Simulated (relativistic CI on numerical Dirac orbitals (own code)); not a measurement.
**Electric-dipole lines of Fl89+**

These numbers are calculated, not measured: Dirac-Coulomb-Breit CI, separate exchange-only KLI orbitals for each configuration, model QED (radiative potential, 1s self-energy scaled to tabulated hydrogen-like ionisation energies up to Z = 110 and extrapolated), unscaled Slater integrals (own radial code, finite nucleus).

Configuration list (outside the closed core [Ne]): 3s2 3p6 3d7, 3s2 3p5 3d8, 3s2 3p4 3d9, 3s 3p6 3d8, 3p6 3d9, 3s2 3p6 3d6 4s, 3s 3p5 3d9, 3s2 3p6 3d6 4p, 3s2 3p6 3d6 4d, 3s2 3p4 3d8 4s, 3s2 3p5 3d7 4s, 3s2 3p6 3d6 4f, 3s2 3p6 3d5 4s2, 3s2 3p4 3d8 4p, 3s2 3p5 3d7 4p, 3s2 3p6 3d5 4s 4p, 3s2 3p4 3d8 4d, 3s2 3p6 3d5 4s 4d, 3s2 3p6 3d6 5s, 3s2 3p6 3d5 4p2, 3s2 3p5 3d6 4s2, 3s 3p5 3d8 4s, 3s2 3p5 3d7 4d, 3s2 3p5 3d7 4f, 3s2 3p6 3d6 5p, 3s 3p6 3d7 4s, 3s2 3p6 3d6 5d, 3s2 3p6 3d6 5f, 3s 3p5 3d8 4d, 3s 3p6 3d7 4p, 3p6 3d8 4s, 3s2 3p5 3d7 5s, 3p6 3d8 4p, 3p6 3d7 4s2. Levels of other configurations are missing.

```tsv
λ vac (Å)	Lower	Upper	A (s⁻¹)	gf	Branching (%)
2.2545	3s2 3p6 3d7 2H_11/2 [7]	3s2 3p5 3d7 4s 2G°_9/2 [345]	1.82e+14	1.39e+00	94.3
2.2601	3s2 3p6 3d7 4F_9/2 [1]	3s2 3p5 3d7 4s 2F°_7/2 [190]	1.76e+14	1.08e+00	93.8
2.2635	3s2 3p6 3d7 4F_9/2 [1]	3s2 3p5 3d7 4s 4F°_9/2 [188]	1.35e+14	1.04e+00	93.8
2.2739	3s2 3p6 3d7 4F_9/2 [5]	3s2 3p5 3d7 4s 2G°_9/2 [316]	1.37e+14	1.06e+00	74.9
2.2759	3s2 3p6 3d7 2H_11/2 [7]	3s2 3p5 3d7 4s 2H°_11/2 [322]	1.66e+14	1.55e+00	84.5
2.2846	3s2 3p6 3d7 4F_9/2 [1]	3s2 3p5 3d7 4s 2G°_9/2 [173]	1.57e+14	1.23e+00	98.2
2.2853	3s2 3p6 3d7 4P_5/2 [8]	3s2 3p5 3d7 4s 4D°_7/2 [304]	1.96e+14	1.23e+00	86.8
2.2860	3s2 3p6 3d7 2H_11/2 [7]	3s2 3p5 3d7 4s 2I°_13/2 [301]	2.05e+14	2.25e+00	99.5
2.2880	3s2 3p6 3d7 2D_5/2 [3]	3s2 3p5 3d7 4s 2F°_7/2 [181]	1.95e+14	1.22e+00	96.0
2.2889	3s2 3p6 3d7 4F_7/2 [4]	3s2 3p5 3d7 4s 4G°_9/2 [285]	1.21e+14	9.47e-01	84.2
2.2889	3s2 3p6 3d7 4F_9/2 [1]	3s2 3p5 3d7 4s 4G°_11/2 [170]	1.32e+14	1.24e+00	98.8
2.2898	3s2 3p6 3d7 4F_9/2 [5]	3s2 3p5 3d7 4s 4G°_11/2 [286]	1.79e+14	1.69e+00	91.2
2.2918	3s2 3p6 3d7 4F_9/2 [1]	3s2 3p5 3d7 4s 4G°_11/2 [168]	1.42e+14	1.34e+00	99.5
2.4678	3s2 3p6 3d7 4F_9/2 [1]	3s2 3p6 3d6 4p 2H°_11/2 [120]	9.76e+13	1.07e+00	99.9
2.4683	3s2 3p6 3d7 4F_9/2 [1]	3s2 3p6 3d6 4p 4F°_9/2 [119]	8.86e+13	8.09e-01	99.9
2.4715	3s2 3p6 3d7 2H_11/2 [7]	3s2 3p6 3d6 4p 2H°_11/2 [212]	1.11e+14	1.22e+00	71.0
3.2745	3s2 3p6 3d7 2H_9/2 [15]	3s2 3p5 3d8 2F°_7/2 [100]	1.87e+14	2.40e+00	54.5
3.2931	3s2 3p6 3d7 4F_9/2 [5]	3s2 3p5 3d8 2G°_9/2 [62]	8.51e+13	1.38e+00	28.1
3.2985	3s2 3p6 3d7 4F_7/2 [4]	3s2 3p5 3d8 4D°_7/2 [60]	7.92e+13	1.03e+00	27.7
3.3011	3s2 3p5 3d8 2H°_11/2 [31]	3s2 3p4 3d9 2G_9/2 [182]	2.69e+14	4.40e+00	71.3
3.3043	3s2 3p6 3d7 2H_11/2 [7]	3s2 3p5 3d8 2G°_9/2 [62]	1.90e+14	3.11e+00	62.6
3.3054	3s2 3p6 3d7 4F_9/2 [5]	3s2 3p5 3d8 4D°_7/2 [60]	7.80e+13	1.02e+00	27.3
3.3069	3s2 3p6 3d7 2F_7/2 [10]	3s2 3p5 3d8 2F°_5/2 [66]	1.54e+14	1.51e+00	51.3
3.3194	3s2 3p6 3d7 4P_5/2 [8]	3s2 3p5 3d8 4D°_7/2 [60]	9.72e+13	1.28e+00	34.0
3.3246	3s2 3p6 3d7 2H_9/2 [15]	3s2 3p5 3d8 2H°_9/2 [83]	1.14e+14	1.89e+00	82.2
3.4603	3s2 3p5 3d8 4G°_11/2 [19]	3s 3p6 3d8 4F_9/2 [75]	2.05e+14	3.67e+00	61.7
10.138	3s2 3p6 3d7 4F_9/2 [1]	3s2 3p5 3d8 2F°_7/2 [24]	1.51e+13	1.86e+00	89.6
10.244	3s2 3p6 3d7 4F_9/2 [5]	3s2 3p5 3d8 2G°_7/2 [38]	1.20e+13	1.51e+00	81.4
10.306	3s2 3p6 3d7 2H_11/2 [7]	3s2 3p5 3d8 2G°_9/2 [39]	1.23e+13	1.96e+00	85.1
10.549	3s2 3p6 3d7 4F_9/2 [1]	3s2 3p5 3d8 4F°_9/2 [22]	7.68e+12	1.28e+00	98.3
```

Terms are leading LS components. Brackets give the number of a level in order of energy, since labels repeat. The list gives strong lines, with weight on those to low levels, without lines whose two gauges differ by over a factor of 2.5, among the lowest 400 of 9845 levels, so that lines to higher ones, which can be the strongest, are missing. Levels whose partners in the same complex of configurations lie outside the list can be far off, and so can their lines. Rates are taken at the computed energies, electric ones in the length gauge.

At this charge energies of transitions that change n are usually good to better than 1 %, and those within a shell (Δn = 0) to a few per cent.

LS names give the leading component of a level, which can be under half, so a name can repeat, a term be missing and a line seem to break the LS rules.

Time and hardware: the run behind this needed 16 s of wall time on one thread (processor not recorded).
